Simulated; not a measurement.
Species: CH2OS2, SMILES `O=C(S)S` with one electron removed (charge 1, multiplicity 2), formula CH2OS2.

Problem. How many basis functions does frozen-core CCSD(T)/cc-pVTZ // B3LYP-D3(BJ)/def2-TZVP run with an electronic-structure code use, how many core orbitals are frozen, and how many electrons are correlated?

Solution. 156 basis functions and 12 frozen orbitals, which leaves 23 correlated electrons. Core time is of the order of minutes.
